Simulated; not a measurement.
Values are calculated unless marked as measured or tabulated.
Species: Pa II. Configuration: [Rn] 5f2 7s2. Code: a radial shooting solver on a logarithmic mesh with Libxc functionals. Model: Dirac Kohn-Sham, PBE, spin-unpolarised, spherical densities, point nucleus; open shells are shared between the two j in proportion to 2j + 1.

Spin-orbit splittings of the eigenvalues, e(l+1/2) - e(l-1/2), with zeta = 2 splitting/(2l+1) and mean radii in bohr:

| shell | occ. | splitting (eV) | zeta (eV) | <r> j=l-1/2 | <r> j=l+1/2 |
|---|---|---|---|---|---|
| 2p | 6 | 3628 | 2418 | 0.04660 | 0.05670 |
| 3p | 6 | 833.4 | 555.6 | 0.1406 | 0.1588 |
| 3d | 10 | 170.0 | 67.98 | 0.1370 | 0.1424 |
| 4p | 6 | 216.0 | 144.0 | 0.3242 | 0.3605 |
| 4d | 10 | 39.82 | 15.93 | 0.3579 | 0.3688 |
| 4f | 14 | 10.26 | 2.933 | 0.3597 | 0.3651 |
| 5p | 6 | 50.23 | 33.49 | 0.7117 | 0.7910 |
| 5d | 10 | 7.401 | 2.960 | 0.8916 | 0.9201 |
| 5f | 2 | 0.7199 | 0.2057 | 1.535 | 1.583 |
| 6p | 6 | 8.260 | 5.507 | 1.689 | 1.918 |

Cost: the run behind this took 0.25 s of wall time on one thread (processor not recorded).
